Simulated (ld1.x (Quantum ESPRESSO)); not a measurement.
How hard is this He (Z = 2) RRKJ potential?

| Quantity | Value |
| --- | --- |
| Element | He |
| Generator | ld1.x (Quantum ESPRESSO) 7.5 |
| Type | norm-conserving RRKJ (Kleinman–Bylander form) |
| Functional | PBE |
| Relativity | scalar-relativistic |
| Frozen core | none |
| Valence charge | 2 |
| Reference configuration | 1s1.5 (charge +0.5) |
| Partial waves | 1s (bound): rc 0.45 bohr; 2p channel at -0.15 Ry: rc 0.40 bohr |
| Local potential | all-electron potential smoothed inside 0.45 bohr (lloc = -1) |
| Core correction | none |

The pseudo-atom Hamiltonian at the reference potential is diagonalised in spherical Bessel functions j_l(qr) that vanish at 20 bohr, with q² up to the cutoff. All-electron valence levels (Ry): 1s -1.9640.

Q: How do the lowest levels (Ry) of each channel move with the cutoff, and are there ghosts?

A:

```tsv
cutoff (Ry)	s #1	p #1	p #2	d #1	f #1	Σ f·Δε (mRy)
8	-1.2869	-0.0968	-0.0082	-0.0049	0.0439	1015.5
25	-1.6645	-0.0979	-0.0088	-0.0049	0.0439	449.2
50	-1.8367	-0.0979	-0.0089	-0.0049	0.0439	190.8
100	-1.9238	-0.0980	-0.0089	-0.0049	0.0439	60.2
180	-1.9567	-0.0980	-0.0089	-0.0049	0.0439	10.9
400	-1.9639	-0.0980	-0.0089	-0.0049	0.0439	0.0
```

Result: no extra level below or beside the all-electron valence levels (s, p, d, f tested); 10 mRy is reached at 200 Ry and 1 mRy at 300 Ry.

Timing: the run behind this needed 0.36 s of wall time on one thread (processor not recorded).
